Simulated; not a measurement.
Reactions of `C=CCSC(F)(F)F`.

Isolated molecules relaxed with PBE0-D4/def2-TZVP; ΔE leaves out vibrations. CCSD(T)/CBS is the MP2 limit (def2-TZVPP, def2-QZVPP) plus CCSD(T) − MP2 in def2-TZVPP, frozen cores. This one scheme is used for every species. Functionals use def2-TZVPP. def2 core potentials past Kr. For Sn outer-core shells are correlated without core-valence functions, which leaves a few kJ/mol of doubt a bond. Each species was taken in one conformer, which may not be the lowest.

```tsv
reaction	r2SCAN-D4 (eV)	ωB97M-V (eV)
`C=CCSC(F)(F)F` + `N[SiH3]` → `C=CCN[SiH3]` + `FC(F)(F)S`	0.40	0.38
`C=CCSC(F)(F)F` + `CCS` → `C=CSCC` + `CSC(F)(F)F`	-0.12	-0.04
`C=CCSC(F)(F)F` + `[OH][SnH2][F]` → `[F][SnH2][O]C(F)(F)F` + `C=CCS`	-0.38	-0.39
`C=CCSC(F)(F)F` + `O[SiH2][SiH3]` → `C=C[SiH2][SiH2]O` + `CSC(F)(F)F`	-0.29	-0.30
`C=CCSC(F)(F)F` + H₂ → `C=CC` + `FC(F)(F)S`	-0.57	-0.60
`C=CCSC(F)(F)F` + `C=CS` → `C=CSC(F)(F)F` + `C=CCS`	0.12	0.13
```

**Question.** Give the CCSD(T)/CBS values in the same order. (Best estimate.)

**Answer.** Computed: 0.39, -0.04, -0.36, -0.30, -0.58, 0.12 eV.

Largest T1 diagnostic: 0.014, for `[OH][SnH2][F]`.

Wall times of runs on species here: PBE0-D4/def2-TZVP vibrational analysis (11 runs), 0.15 s to 4.2 min each. They ran on 2 to 4 threads of various AMD EPYC, Arm Neoverse and Intel Xeon processors (where recorded). Some shared hosts; development build.
